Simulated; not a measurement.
Reactions of C₂H₅FOSi, SMILES `FC1OC1[SiH3]`.

Computed with an electronic-structure code on PBE0-D4/def2-TZVP structures; ΔE is electronic, products minus reactants. CBS: MP2 limit from def2 TZ/QZ plus the TZ coupled-cluster correction, frozen cores. This one scheme is used for every species. Functionals use def2-TZVPP. For Ga, Sc outer-core shells are correlated without core-valence functions, which leaves a few kJ/mol of doubt a bond. Scalar relativity is left out up to krypton. Each species was taken in one conformer, which may not be the lowest.

```csv
reaction,MP2/CBS(def2) (kJ/mol),r2SCAN-D4 (kJ/mol),CCSD(T)/CBS(def2) (kJ/mol)
`F[C@H]1O[C@H]1[SiH3]` + H–F → `F[C@@H]1O[C@H]1F` + SiH₄,65,37,55
`F[C@H]1O[C@H]1[SiH3]` + `NBO` → `NBO[SiH3]` + `FC1CO1`,-100,-96,-98
`F[C@H]1O[C@H]1[SiH3]` + `F[CH2][GaH][SH]` → `[SiH3][CH2][GaH][SH]` + `F[C@@H]1O[C@H]1F`,-78,-75,-74
`F[C@H]1O[C@H]1[SiH3]` + `O[BH][AlH2]` → `[AlH2][BH]O[SiH3]` + `FC1CO1`,-92,-87,-90
`F[C@H]1O[C@H]1[SiH3]` + `[OH][Sc]([F])[F]` → `[F][Sc]([F])[O][SiH3]` + `FC1CO1`,-122,-117,-121
`F[C@H]1O[C@H]1[SiH3]` + `OB[SiH3]` → `[SiH3]BO[SiH3]` + `FC1CO1`,-93,-88,-91
`F[C@H]1O[C@H]1[SiH3]` + `C[O][Al]([OH])[F]` → `C[O][Al]([F])[O][SiH3]` + `FC1CO1`,-117,-115,-117
`F[C@H]1O[C@H]1[SiH3]` + `[SiH3]Cl` → `[SiH3][SiH2]Cl` + `FC1CO1`,-4,-14,-9
```

Largest T1 diagnostic: 0.017, for `[OH][Sc]([F])[F]`.

Wall-clock times of runs on species here: PBE0-D4/def2-TZVP vibrational analysis (15 runs), 1.2 s to 4 min each. They ran on 2 to 4 threads of various AMD EPYC, Arm Neoverse and Intel Xeon processors (where recorded). Some shared hosts; development build.
